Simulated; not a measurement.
The numbers below are computed, except where a source is named.
How relativity changes the ionisation of neutral actinium ([Rn] 6d1 7s2) to Ac+ ([Rn] 7s2). Spin-unpolarised spherical Kohn-Sham, PBEsol, point nucleus unless stated (finite: rms radius 5.6697 fm), a radial shooting solver on a logarithmic mesh with Libxc functionals. A level marked "c x" has the speed of light scaled by that factor and shares open shells by 2j + 1; other Dirac levels either fill j = l - 1/2 first or share by 2j + 1.

level                               E(Ac) (hartree)  E(Ac+) (hartree)  IE (eV)   HOMO  <r> HOMO (bohr)
non-rel.                                -23721.0938       -23720.8452    6.765     7s            4.844
scalar-rel.                             -25697.4442       -25697.2549    5.152     6d            3.544
scalar-rel., finite nucleus             -25685.0558       -25684.8663    5.157     6d            3.543
Dirac, 2j+1 shares                      -25779.5933       -25779.4044    5.139  6d5/2            3.642
Dirac, low j first                      -25779.6016       -25779.4044    5.365  6d3/2            3.456
Dirac, 2j+1 shares, finite nucleus      -25766.9895       -25766.8004    5.144  6d5/2            3.640
Dirac, c x 1.5                          -24514.7356       -24514.5129    6.060  6d5/2            3.339
Dirac, c x 5                            -23786.7024       -23786.4561    6.703  7s1/2            4.826
Dirac, c x 100                          -23721.2566       -23721.0080    6.765  7s1/2            4.844

NIST Atomic Spectra Database: 5.380 eV (measured). The relativistic part of the total energy of Ac is -2046 hartree (Dirac, 2j+1 shares, finite nucleus), 8.6 % of the non-relativistic value. Spin polarisation and multiplet splitting of open shells are left out at every level.

Beside tabulated values, note that relativity, absent from the non-relativistic runs, is large for the heavy elements, and spin-unpolarised runs miss the spin-polarisation part of the exchange energy of open shells, and scalar-relativistic runs lack spin-orbit coupling.

Timing: 18 timed runs behind this needed 0.1 to 0.24 s of wall time each (median 0.17 s), on one thread (processor not recorded).
